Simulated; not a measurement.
Cost and result up the ladder for TiIMe3 (C₃H₉ITi) (14 atoms). The state is a singlet with charge 0. Geometry: PBE-D4/def2-SVP.

```
atom    x (Å)    y (Å)    z (Å)
 Ti1   0.0122  -0.1554  -0.5297
  I2   0.0711  -0.8874  -3.0179
  C3  -1.6406   0.9911  -0.1203
  H4  -1.6607   1.8832  -0.7831
  H5  -1.5868   1.3180   0.9422
  H6  -2.5640   0.3930  -0.2786
  C7   1.6664   0.9534  -0.0316
  H8   2.5891   0.3553  -0.1937
  H9   1.5892   1.2349   1.0424
 H10   1.7085   1.8730  -0.6546
 C11  -0.0394  -1.7743   0.7310
 H12   0.8842  -2.3805   0.6085
 H13  -0.9272  -2.4050   0.5086
 H14  -0.1020  -1.3992   1.7771
```

The program on 4 threads of Intel Xeon on a shared host. Times are rough, and most runs start from the orbitals of an earlier one. ωB97M-V/def2-TZVPD serves as the yardstick here, not as an exact answer. Differences are given only for rows in sets of like size (and for xTB, whose basis is part of the method), since another set adds its own error. Binding counts from free atoms at the same level (Ti triplet, I doublet, C triplet, H doublet; other spins of the atoms weren't run), without zero-point energy or a counterpoise term.

In the def2 sets I takes a core potential; there is no spin–orbit coupling. HSE06 is defined as in plane-wave codes, on full-range PBE exchange. Correlated methods freeze 12 core orbitals; core or outer-core shells of Ti, I are correlated, in sets that lack core-valence functions. The rows differ in basis, and correlated rows in double-zeta sets carry the largest basis error.

Correlated methods converge slowly with the basis, most of all in double-zeta sets.

```
                 level  functions  binding energy per atom (eV)  difference from ωB97M-V/def2-TZVPD (eV)                         remarks
     PBE0-D4/def2-TZVP        242                          3.68                                     0.04                               –
     ωB97M-V/def2-TZVP        242                          3.64                                     0.00                               –
         MP2/def2-TZVP        242                          3.60                                    -0.05  test for broken spin undecided
      CCSD(T)/def2-SVP        144                          3.49                                        –  test for broken spin undecided
      PBE0-D4/def2-SVP        144                          3.71                                        –                               –
CAM-B3LYP-D4/def2-TZVP        242                          3.66                                     0.02                               –
    PBE0-D4/def2-TZVPD        299                          3.69                                     0.04                               –
    HSE06-D4/def2-TZVP        242                          3.69                                     0.04                               –
    ωB97M-V/def2-TZVPD        299                          3.64                                     0.00                               –
       PBE-D4/def2-SVP        144                          3.82                                        –                               –
```

**Question.** Estimate how long each takes.

**Answer.** PBE-D4/def2-SVP 3.4 s; PBE0-D4/def2-SVP 4.7 s; PBE0-D4/def2-TZVP 9 s; HSE06-D4/def2-TZVP 9.5 s; CAM-B3LYP-D4/def2-TZVP 12 s; PBE0-D4/def2-TZVPD 13 s; MP2/def2-TZVP 13 s; ωB97M-V/def2-TZVP 22 s; ωB97M-V/def2-TZVPD 37 s; CCSD(T)/def2-SVP 67 s. On shared hardware such times vary by a factor of up to 3.
